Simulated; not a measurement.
Values are calculated unless marked as measured or tabulated.
Q: The uranium ion U+, 91 electrons, occupied as [Rn] 5f3 7s2 (the NIST ground configuration). Level of theory: Dirac Kohn-Sham, PBE, spin-unpolarised, spherical densities, point nucleus; open shells are shared between the two j in proportion to 2j + 1 (a radial shooting solver on a logarithmic mesh with Libxc functionals). Some entries of the table are withheld. Estimate them.

orbital     occ.  eigenvalue (eV)  r(max) (bohr)
1s1/2          2        -115842.6       0.008110
2s1/2          2        -21639.46        0.04851
2p1/2          2        -20860.30        0.03464
2p3/2          4        -17030.46        0.04358
3s1/2          2        -5467.444         0.1369
3p1/2          2        -5114.672         0.1268
3p3/2          4        -4232.183         0.1446
3d3/2          4        -3676.177         0.1112
3d5/2          6        -3497.258         0.1159
4s1/2          2        -1398.450         0.3049
4p1/2          2        -1239.761            (1)
4p3/2          4        -1009.711            (2)
4d3/2          4        -757.7578         0.3232
4d5/2          6        -715.4785         0.3331
4f5/2          6              (3)         0.2835
4f7/2          8              (4)         0.2878
5s1/2          2        -316.1415         0.6341
5p1/2          2        -254.6808            (5)
5p3/2          4        -200.3316            (6)
5d3/2          4        -110.6426         0.7840
5d5/2          6        -102.5918         0.8076
6s1/2          2         -55.0101          1.351
6p1/2          2         -37.2501          1.475
6p3/2          4         -28.2776          1.667
5f5/2    1.28571         -11.0000          1.053
5f7/2    1.71429         -10.1526          1.074
7s1/2          2          -9.9107          3.304

A: 
(1) 4p1/2 r(max) (bohr): 0.3009
(2) 4p3/2 r(max) (bohr): 0.3354
(3) 4f5/2 eigenvalue (eV): -384.4532
(4) 4f7/2 eigenvalue (eV): -373.4407
(5) 5p1/2 r(max) (bohr): 0.6529
(6) 5p3/2 r(max) (bohr): 0.7247

The run behind this took 0.31 s of wall time on one thread (processor not recorded).
